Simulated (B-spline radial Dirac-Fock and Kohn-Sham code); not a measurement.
# Pu³⁺: scattering cross sections and density moments

System: Pu³⁺ in the configuration 1s2 2s2 2p6 3s2 3p6 3d10 4s2 4p6 4d10 4f14 5s2 5p6 5d10 5f5 6s2 6p6.

Calculated with a radial B-spline solver, using Dirac-Fock densities.

- Sum of ⟨r⟩: 47.30 bohr
- Sum of ⟨r²⟩: 51.19 bohr²
- Sum of ⟨1/r⟩: 817.02 per bohr
- Langevin diamagnetic susceptibility: -40.5 × 10⁻⁶ cm³/mol
- Lamb shielding (α²/3)Σ⟨1/r⟩: 14500 ppm

Coherent scattering is the Thomson cross section weighted by f₀², without anomalous dispersion; incoherent scattering is Klein-Nishina weighted by S. The Lamb formula is the non-relativistic shielding expression. Electron correlation is left out.

```
hν (keV)  coherent (b)  incoherent (b)  incoherent per electron (b)
       1          5366          0.8214                      0.00903
       2          4999           2.678                       0.0294
  8.0478          2699           13.21                        0.145
      10          2272           15.74                        0.173
      20          1119           24.76                        0.272
     200         31.68           33.76                        0.371
     500         5.908           25.52                        0.280
    1000         1.566           18.98                        0.209
```

Incoherent scattering overtakes coherent scattering between 20 and 200 keV.
